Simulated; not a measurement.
Reaction (formal hydrolysis of the Al–C bond): `N[CH]([AlH2])[SiH3]` + H₂O → `[OH][AlH2]` + `NC[SiH3]`

Calculated with an electronic-structure code (gas phase, PBE0-D4/def2-TZVP geometries, no zero-point term in ΔE). CCSD(T)/CBS is the MP2 limit (def2-TZVPP, def2-QZVPP) plus CCSD(T) − MP2 in def2-TZVPP, frozen cores. This one scheme is used for every species. Functionals use def2-TZVPP. B3LYP here is the variant with VWN-RPA as its local correlation; programs differ in this. Each species was taken in one conformer, which may not be the lowest.

(1) Is it downhill or uphill in electronic energy at CCSD(T)/CBS, and by how much? (Best estimate.)

(2) What do these levels give: ωB97X-V, B3LYP, MP2/def2-TZVPP, MP2/def2-QZVPP, HF/CBS(def2), MP2/CBS(def2)? (Best estimate.)

Largest T1 diagnostic among the species: 0.012.

Results:

(1) The program gave: Downhill: ΔE = -34.0 kcal/mol.

(2) The calculation gave: ωB97X-V -34.8, B3LYP -37.3, MP2/def2-TZVPP -35.1, MP2/def2-QZVPP -34.6, HF/CBS(def2) -39.9, MP2/CBS(def2) -34.3 kcal/mol.

The D4 term adds +2.2 kcal/mol with B3LYP and +1.2 kcal/mol with PBE0; it sums over pairs of atoms, weighted by their polarisabilities, and B3LYP, whose exchange is more repulsive, gets the larger term. In def2-TZVPP, CCSD(T) changes the Hartree–Fock value by +5.0 kcal/mol (the triples alone add +0.8 kcal/mol) and MP2 changes it by +4.7 kcal/mol.

Wall times of runs on species here (3 to 12 atoms): PBE0-D4/def2-TZVPP single point (4 runs), 0.2 to 3.2 s each on 2 to 4 threads; PBE0-D4/def2-TZVP vibrational analysis (3 runs), 0.8 to 81 s each on 2 threads. They ran on Arm Neoverse V1 or Arm Neoverse V2 (where recorded). Some hosts were shared with other jobs. The program was a development build.
